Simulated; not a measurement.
Reactions of `CN([SiH3])[SiH2]F`.

Calculated with an electronic-structure code (gas phase, PBE0-D4/def2-TZVP geometries, no zero-point term in ΔE). CCSD(T)/CBS adds triple-zeta CCSD(T) − MP2 to the extrapolated MP2 energy (def2 sets, frozen cores). This one scheme is used for every species. Functionals use def2-TZVPP. Each species was taken in one conformer, which may not be the lowest.

| reaction | CCSD(T)/CBS(def2) (kcal/mol) |
| --- | --- |
| `CN([SiH3])[SiH2]F` + `C#C[SiH2]S` → `C#C[SiH2]S[SiH3]` + `CN[SiH2]F` | -3.6 |
| `CN([SiH3])[SiH2]F` + `NBO` → `NBO[SiH2]F` + `CN[SiH3]` | -7.9 |
| `CN([SiH3])[SiH2]F` + `C=C[Si](N)(O)Cl` → `C=C[Si](N)(Cl)O[SiH3]` + `CN[SiH2]F` | ? |
| `CN([SiH3])[SiH2]F` + `NC(O)(O)F` → `OC(O)(F)N[SiH3]` + `CN[SiH2]F` | ? |
| `CN([SiH3])[SiH2]F` + `O[Si]F` → `F[Si]O[SiH3]` + `CN[SiH2]F` | -11.1 |
| `CN([SiH3])[SiH2]F` + `CO[SiH2]N` → `CO[SiH2]N[SiH2]F` + `CN[SiH3]` | 1.0 |

Problem. Fill in the missing values. (Estimate.)

Solution. The calculation gave: `CN([SiH3])[SiH2]F` + `C=C[Si](N)(O)Cl` → `C=C[Si](N)(Cl)O[SiH3]` + `CN[SiH2]F`: -13.6 kcal/mol; `CN([SiH3])[SiH2]F` + `NC(O)(O)F` → `OC(O)(F)N[SiH3]` + `CN[SiH2]F`: +2.2 kcal/mol.

Largest T1 diagnostic: 0.015, for `O[Si]F`.

Wall-clock times of runs on species here: PBE0-D4/def2-TZVP vibrational analysis (7 runs), 25 s to 3.2 min each. They ran on 2 threads of various AMD EPYC and Arm Neoverse processors (where recorded). Some shared hosts; development build.
